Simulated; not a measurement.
Consider the redistribution: `[F][Ge]([F])([Cl])[Cl]` + `N#[C][Ga]([F])[F]` → `N#[C][Ge]([F])([F])[Cl]` + `[F][Ga]([F])[Cl]`.

Program: an electronic-structure code. Geometries: PBE0-D4/def2-TZVP. ΔE: electronic, gas phase. CBS: MP2 limit from def2 TZ/QZ plus the TZ coupled-cluster correction, frozen cores. Functionals use def2-TZVPP. HSE06 is defined as in plane-wave codes. For Ga, Ge outer-core shells are correlated without core-valence functions, which leaves a few kJ/mol of doubt a bond. Scalar relativity is left out up to krypton.

```json
{"level": "PBE0-D4", "ΔE (kJ/mol)": "-8.8"}
{"level": "HSE06", "ΔE (kJ/mol)": "-9.2"}
```

(1) What does CCSD(T)/CBS give? (Estimate.)

Largest T1 diagnostic among the species: 0.015.

Results:

(1) Computed: -9.3 kJ/mol. The listed levels differ from it by 0.5, 0.1 kJ/mol.

Leaving LDA and LC-ωPBE aside and taking each functional with its dispersion term where it has one, the values, not all of them listed here, spread over 3.1 kJ/mol, from PBE-QIDH to revPBE-D4. At CCSD(T), def2-SVP lies −7.6 kJ/mol from the extrapolated value and def2-TZVPP −1.0 kJ/mol.

CCSD(T)/CBS has its own doubt, a few kJ/mol and more with outer-core shells, so smaller differences from it don't rank the levels.

Wall-clock times of runs on species here: PBE0-D4/def2-TZVP vibrational analysis (4 runs), 21 to 58 s each. They ran on 2 to 4 threads of various AMD EPYC, Arm Neoverse and Intel Xeon processors, plus one NVIDIA H100 GPU for one of the runs. Shared hosts and GPUs; development build.
